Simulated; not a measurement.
The polonium ion Po+, configuration [Hg] 6p2 5f1 (not the ground configuration).

Method: Dirac Kohn-Sham, PBE, spin-unpolarised, spherical densities, finite nucleus; open shells fill j = l - 1/2 first; Fermi nuclear charge, rms radius 5.5628 fm; computed with a radial shooting solver on a logarithmic mesh with Libxc functionals.

Energy parts (Ry):
total: -44479.3770
kinetic: 52191.8107
electron-nucleus: -112829.6817
Hartree: 16971.6438
exchange-correlation: -813.1498

Orbitals (lengths in bohr, moments of r in powers of bohr; <r^-3> diverges for s and p1/2):
| orbital | occ. | eigenvalue (Ry) | <r^-3> | small-component weight |
|---|---|---|---|---|
| 1s1/2 | 2 | -6838.919 | - | 1.03e-01 |
| 2s1/2 | 2 | -1234.062 | - | 2.39e-02 |
| 2p1/2 | 2 | -1186.869 | - | 2.40e-02 |
| 2p3/2 | 4 | -1006.349 | 25480 | 2.10e-02 |
| 3s1/2 | 2 | -300.2048 | - | 8.09e-03 |
| 3p1/2 | 2 | -278.7113 | - | 8.04e-03 |
| 3p3/2 | 4 | -238.1543 | 6077 | 7.15e-03 |
| 3d3/2 | 4 | -202.8240 | 1070 | 7.04e-03 |
| 3d5/2 | 6 | -194.2585 | 863.6 | 6.80e-03 |
| 4s1/2 | 2 | -70.55371 | - | 2.82e-03 |
| 4p1/2 | 2 | -61.13715 | - | 2.72e-03 |
| 4p3/2 | 4 | -51.07575 | 1516 | 2.38e-03 |
| 4d3/2 | 4 | -35.73109 | 244.0 | 2.17e-03 |
| 4d5/2 | 6 | -33.85333 | 192.3 | 2.09e-03 |
| 4f5/2 | 6 | -13.89855 | 43.53 | 1.73e-03 |
| 5s1/2 | 2 | -13.54968 | - | 7.89e-04 |
| 4f7/2 | 8 | -13.45916 | 41.15 | 1.70e-03 |
| 5p1/2 | 2 | -10.23137 | - | 7.01e-04 |
| 5p3/2 | 4 | -8.23748 | 296.6 | 5.91e-04 |
| 5d3/2 | 4 | -3.55188 | 33.81 | 4.03e-04 |
| 5d5/2 | 6 | -3.29792 | 26.02 | 3.79e-04 |
| 6s1/2 | 2 | -2.14002 | - | 1.44e-04 |
| 6p1/2 | 2 | -1.39068 | - | 1.02e-04 |
| 6p3/2 | 0 | -1.16270 | 33.20 | 8.23e-05 |
| 5f5/2 | 1 | -0.18342 | 0.03038 | 6.35e-06 |
| 5f7/2 | 0 | -0.18320 | 0.02834 | 6.23e-06 |

The highest occupied level is 5f5/2 at -2.496 eV. The configuration is held as typed, so some empty levels lie below it. The electron density at the nucleus is 3.216e+06 e/bohr^3. Summed over all electrons, <r^2> = 121.2 bohr^2, which gives a Langevin (diamagnetic) susceptibility term of -96 x 10^-6 cm^3/mol.

Cost: the calculation behind this took 0.18 s (wall time) on one thread of Arm Neoverse V2. The host was shared with other jobs.
